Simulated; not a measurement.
Reaction (hydrogenolysis of the Al–O bond): `[CH3][Al-]1([Cl])[O]C=CC=[O+]1` + H₂ → `[CH3][AlH][Cl]` + `O=C/C=C\O`

Gas-phase electronic energies from the program, PBE0-D4/def2-TZVP geometries. CBS: MP2 limit from def2 TZ/QZ plus the TZ coupled-cluster correction, frozen cores. This one scheme is used for every species. DFT in def2-TZVPP. B3LYP here is the variant with VWN-RPA as its local correlation; programs differ in this. One conformer a species, not always the lowest.

| level | ΔE (kJ/mol) |
| --- | --- |
| revPBE-D4 | 234.4 |
| BLYP-D4 | 242.2 |
| revPBE | 208.6 |
| B3LYP | 229.9 |
| LC-ωPBE | 234.3 |
| HF/def2-SVP | 253.3 |
| CCSD(T)/def2-SVP | 243.1 |
| CCSD/CBS(def2) | 248.8 |

Question: What does CCSD(T)/CBS give? (Best estimate.)

Answer: the program gave: +249.0 kJ/mol. The listed levels differ from it by -14.6, -6.8, -40.4, -19.1, -14.7, 4.3, -5.9, -0.2 kJ/mol.

Largest T1 diagnostic among the species: 0.018.

From PBE to PBE0 (25 % exact exchange), in def2-TZVPP and without D4, ΔE moves by +12.7 kJ/mol. At CCSD(T), def2-SVP lies −5.9 kJ/mol from the extrapolated value and def2-TZVPP −2.5 kJ/mol. Leaving LDA and LC-ωPBE aside and taking each functional with its dispersion term where it has one, the values, not all of them listed here, spread over 35.1 kJ/mol, from PBE-D4 to BHLYP-D4. LDA lies +9.8 kJ/mol from PBE without D4.

CCSD(T)/CBS has its own doubt, a few kJ/mol and more with outer-core shells, so smaller differences from it don't rank the levels.

Wall times of runs on species here (2 to 14 atoms): revPBE-D4/def2-TZVPP single point (4 runs), 0.1 to 3.7 s each on 2 threads, plus one NVIDIA H100 GPU for one of the runs; PBE0-D4/def2-TZVP vibrational analysis (4 runs), 0.15 s to 2 min each on 2 threads, plus one NVIDIA H100 GPU for one of the runs. The processor was AMD EPYC 7R13 (where recorded). Some hosts and some GPUs were shared with other jobs. The program was a development build.
